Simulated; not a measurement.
Start from `NCc1ccccc1` and change one atom or group to get `[CH3][In]([F])[c]1ccccc1`.

PBE0-D4/def2-TZVP geometries, multiplicity 1. Each molecule was computed in one conformer, which needn't be the lowest.

Elements past krypton have def2 core potentials.

```tsv
property	`NCc1ccccc1`
HOMO energy (B3LYP/def2-TZVPP) / eV	-6.53
HOMO energy (PBE/def2-TZVPP) / eV	-5.42
LUMO energy (ωB97M-V/def2-TZVPP) / eV	1.71
LUMO energy (PBE/def2-TZVPP) / eV	-1.19
LUMO energy (B3LYP/def2-TZVPP) / eV	-0.48
HOMO–LUMO gap (B3LYP/def2-TZVPP) / eV	6.05
```

Problem. Give the same properties after the change, and the shifts. (Best estimate.)

Solution. The program gave:
| property | `[CH3][In]([F])[c]1ccccc1` | shift |
| --- | --- | --- |
| HOMO energy (B3LYP/def2-TZVPP) / eV | -7.24 | -0.71 |
| HOMO energy (PBE/def2-TZVPP) / eV | -6.49 | -1.07 |
| LUMO energy (ωB97M-V/def2-TZVPP) / eV | 0.19 | -1.52 |
| LUMO energy (PBE/def2-TZVPP) / eV | -2.12 | -0.93 |
| LUMO energy (B3LYP/def2-TZVPP) / eV | -1.62 | -1.14 |
| HOMO–LUMO gap (B3LYP/def2-TZVPP) / eV | 5.62 | -0.43 |

With PBE0 the HOMO falls by 0.71 eV and the LUMO falls by 1.10 eV, so the gap narrows by about 0.39 eV. PBE moves the HOMO by -1.07 eV and ωB97M-V by -0.57 eV.

B3LYP here is the variant with VWN-RPA as its local correlation; programs differ in this.

Positive LUMOs are unbound, so they and the gaps depend on the basis.

Wall-clock times of runs on species here (17 atoms): PBE0-D4/def2-TZVPP single point (2 runs), 3.8 to 4.2 s each; B97M-V/def2-TZVPP single point (2 runs), 4.6 to 9.5 s each; wB97M-V/def2-TZVPP single point (2 runs), 13 to 15 s each; PBE0-D4/def2-TZVP relaxation (2 runs), 23 to 33 s each. They ran on one NVIDIA H100 GPU, with 2 threads of AMD EPYC 7R13. The hosts and some GPUs were shared, and the program was a development build.
